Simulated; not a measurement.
Task: Ra4+, configuration [Xe] 4f14 5d10 6p6 (not the ground configuration). Calculated with a radial shooting solver on a logarithmic mesh with Libxc functionals: non-relativistic Kohn-Sham, PBE, spin-polarised, spherical densities, point nucleus; relativity is left out, which matters for an element this heavy. Some entries of the table are withheld. Estimate them.

| orbital | occ. | eigenvalue (hartree) | <r> (bohr) | r(max) (bohr) |
|---|---|---|---|---|
| 1s | 2 | -3366.255 | (1) | (2) |
| 2s | 2 | -578.7851 | 0.07207 | 0.06183 |
| 2p | 6 | -559.0424 | 0.06081 | 0.04788 |
| 3s | 2 | (3) | 0.1801 | 0.1676 |
| 3p | 6 | -134.5461 | 0.1711 | 0.1572 |
| 3d | 10 | -116.7106 | 0.1485 | 0.1228 |
| 4s | 2 | -35.97340 | 0.3880 | 0.3681 |
| 4p | 6 | -31.64865 | 0.3885 | 0.3653 |
| 4d | 10 | (4) | 0.3873 | 0.3538 |
| 4f | 14 | -12.56896 | 0.3805 | 0.3043 |
| 5s | 2 | -8.52794 | 0.8196 | 0.7722 |
| 5p | 6 | -6.92943 | (5) | 0.8009 |
| 5d | 10 | -4.18735 | 0.9786 | 0.8767 |
| 6p | 6 | -1.83354 | 1.981 | 1.827 |

Result: 
(1) 1s <r> (bohr): 0.01719
(2) 1s r(max) (bohr): 0.01141
(3) 3s eigenvalue (hartree): -144.0971
(4) 4d eigenvalue (hartree): -23.61447
(5) 5p <r> (bohr): 0.8609

Timing: the run behind this took 0.24 s of wall time on one thread (processor not recorded).
